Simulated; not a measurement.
Gas-phase electronic energies from the program, PBE0-D4/def2-TZVP geometries. CCSD(T)/CBS adds triple-zeta CCSD(T) − MP2 to the extrapolated MP2 energy (def2 sets, frozen cores). This one scheme is used for every species. Functionals use def2-TZVPP. B3LYP here is the variant with VWN-RPA as its local correlation; programs differ in this. Triplets are unrestricted, without spin–orbit coupling. One conformer a species, not always the lowest.

Consider the formal loss of a carbene: `CCB(S)O[SiH3]` → `[CH2]` (triplet) + `CB(S)O[SiH3]`.

```csv
level,ΔE (kcal/mol),difference from CCSD(T)/CBS
PBE-D4,103.2,0.9
r2SCAN-D4,96.4,-5.9
B3LYP-D4,100.1,-2.2
B3LYP,97.4,-4.9
MP2/def2-TZVPP,102.8,0.5
SCS-MP2/def2-TZVPP,103.0,0.7
MP2/def2-QZVPP,104.3,2.0
HF/CBS(def2),67.0,-35.3
MP2/CBS(def2),105.4,3.1
CCSD/CBS(def2),99.7,-2.6
CCSD(T)/CBS,102.3,0
```

Largest T1 diagnostic among the species: 0.012.

The D4 term adds +2.7 kcal/mol with B3LYP and +1.5 kcal/mol with PBE0; it sums over pairs of atoms, weighted by their polarisabilities, and B3LYP, whose exchange is more repulsive, gets the larger term. In def2-TZVPP, CCSD(T) changes the Hartree–Fock value by +32.8 kcal/mol (the triples alone add +2.6 kcal/mol) and MP2 changes it by +35.8 kcal/mol.

CCSD(T)/CBS has its own doubt, a few kJ/mol and more with outer-core shells, so smaller differences from it don't rank the levels.

Wall times of runs on species here (3 to 15 atoms): PBE0-D4/def2-TZVPP single point (3 runs), 0.5 to 3.9 s each on 2 to 4 threads, plus one NVIDIA H100 GPU for one of the runs; PBE0-D4/def2-TZVP vibrational analysis (2 runs), 1.9 s to 3.1 min each on 2 to 4 threads. They ran on AMD EPYC 7R13 or Arm Neoverse V1. The hosts and some GPUs were shared, so the times are rough. The program was a development build.
